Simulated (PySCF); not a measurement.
# Spectroscopy problems

PySCF 2.14.0 with density-fitted response routines calculation with coordinates at the GFN2-xTB level and shielding tensors at PBE0/pcSseg-1 (GIAO); no solvent, a single conformation, rapidly exchanging positions averaged, no relativistic terms.

Chemical shifts δ = σref − σ; 1H and 13C against TMS, all at this level. Where no couplings were computed, multiplicities follow the n + 1 count of equivalent neighbours, and m marks all less simple cases (inequivalent or close neighbours, rings, F or P nearby). Shifts are as computed. Against solution values, carbons near 30 ppm lie about +3 ppm off and those near 130 ppm about +5 ppm. Of 1309 compounds with measured shifts, 239 miss one by over three times the rms of a fit or turn the order of signals round; such compounds aren't used in these exercises. OH and NH positions are gas-phase values without hydrogen bonding to other molecules.

(1) C₃H₁₁NOSi₄. 1H NMR (300 MHz, computed): δ 8.03 (m, 1H), 7.45 (m, 1H), 4.78 (d, 2H), 3.74 (d, 6H), 3.36 (m, 1H). 13C{1H} NMR (computed): δ 170.4, 149.5, 135.2. Give a structure.

(2) C₃H₁₁NOSi₄. 1H NMR (600 MHz, computed): δ 6.62 (m, 1H), 6.41 (m, 1H), 6.21 (m, 1H), 3.78 (d, 3H), 3.69 (d, 3H), 3.25 (m, 1H), 1.94 (br s, 1H). 13C{1H} NMR (computed): δ 144.6 (CH), 143.1 (CH2), 127.7 (C). What is it?

## Answers

(1) SMILES [SiH3][SiH]([SiH3])[SiH2]c1ncco1. The formula gives 3 degrees of unsaturation (1 ring in the answer). 3 carbon signals for 3 carbons: no two carbons are equivalent. Carbon types of the structure: 1 × C, 2 × CH, leaving 9 H on heteroatoms. δC 170.4: substituted aromatic carbon next to the ring oxygen. δC 149.5: aromatic CH next to the ring oxygen. δC 135.2: aromatic CH next to a ring nitrogen. δH 7.45: hydrogen on an aromatic CH next to a ring nitrogen; aromatic region.

The data come from this structure; uniqueness wasn't tested.

(2) `InChI=1S/C3H11NOSi4/c1-2-9(5,3-4)8(6)7/h2,5,8H,1H2,6-7H3/t9-/m1/s1`. The formula gives 3 degrees of unsaturation (no ring in the answer). 3 carbon signals for 3 carbons: no two carbons are equivalent. Carbon types of the structure: 1 × C, 1 × CH, 1 × CH2, leaving 8 H on heteroatoms. δC 144.6: alkene CH; as expected for a trigonal carbon in a double bond. δC 143.1: terminal =CH2 carbon; as expected for a trigonal carbon in a double bond. δC 127.7: nitrile carbon; C≡N carbons fall here, among the sp2 signals but without a proton. δH 1.94: hydrogen on an oxygen bonded to Si; exchangeable, gas-phase position.

The data come from this structure; uniqueness wasn't tested.

Of two timed runs behind this (PBE0/pcSseg-1 NMR shielding; inputs of 20 atoms), the shorter took 53 s of wall time and the longer 2.1 min, on one thread of Arm Neoverse N1 or Arm Neoverse V2. The hosts were shared, so the times are rough.
